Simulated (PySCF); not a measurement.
**Lu(CN)3 at several levels of theory**

Computed with PySCF 2.14.0 (density fitting, no spin-orbit coupling) at the geometry relaxed with r2SCAN:

```xyz
7
Lu(CN)3 (singlet in the valence; each metal's 4f electrons, 14 of them, lie in its core potential, out of spins and levels)
Lu    0.0000    0.0000    0.0000
C     2.2953    0.0000    0.0000
N     3.4664    0.0000    0.0000
C    -1.1476    1.9877    0.0000
N    -1.7332    3.0020    0.0000
C    -1.1476   -1.9877    0.0000
N    -1.7332   -3.0020    0.0000
```

```
 level                                                 basis    state  HOMO (eV)  gap (eV)  charge on Lu1 (e)  population of f-type functions on Lu1 (polarisation alone where 4f lies in the core)  dipole about the centre of mass (D)  largest force component (eV/Å)
r2SCAN     Lu lcecp-1-SVP with ECP60, C def2-SVP, N def2-SVP  singlet      -8.73      4.68               1.34                                                                                  0.03                                 0.00                            0.01
 TPSSh                                              the same  singlet      -9.10      5.16               1.36                                                                                  0.03                                 0.00                            0.06
 B3LYP                                              the same  singlet      -9.69      5.64               1.24                                                                                  0.03                                 0.00                            0.45
  BP86                                              the same  singlet      -8.39      3.99               1.16                                                                                  0.03                                 0.00                            1.11
r2SCAN  Lu lcecp-1-TZVP with ECP60, C def2-TZVP, N def2-TZVP  singlet      -8.83      4.74               1.65                                                                                  0.02                                 0.00                            0.98
```

In the lcecp rows the 4f levels are missing from HOMO and gap, and the state counts the valence alone.

Charges are Mulliken's, which hang on the basis. The relaxation used the grid (50, 194), these runs (75, 302) or, all-electron (x2c bases, spin-free X2C Hamiltonian), (99, 590).

Problem. What does PBE with Lu lcecp-1-SVP with ECP60, C def2-SVP, N def2-SVP give here?

Solution. state singlet, HOMO (eV) -8.25, gap (eV) 3.78, charge on Lu1 (e) 1.13, population of f-type functions on Lu1 (polarisation alone where 4f lies in the core) 0.03, dipole about the centre of mass (D) 0.00, largest force component (eV/Å) 1.06. Time: 6.8 s on 2 threads of Arm Neoverse V1 (shared host), from an already converged density.

In the first row's basis the gap widens with exact exchange: 3.8 to 4.7 eV for PBE, BP86, r2SCAN (none); 5.2 to 5.6 eV for TPSSh, B3LYP (a fixed share).

No frequency check is given that shows the relaxed geometry to be a minimum. An lcecp potential fixes the number of 4f electrons, so in runs with it no electron can move into or out of that shell.
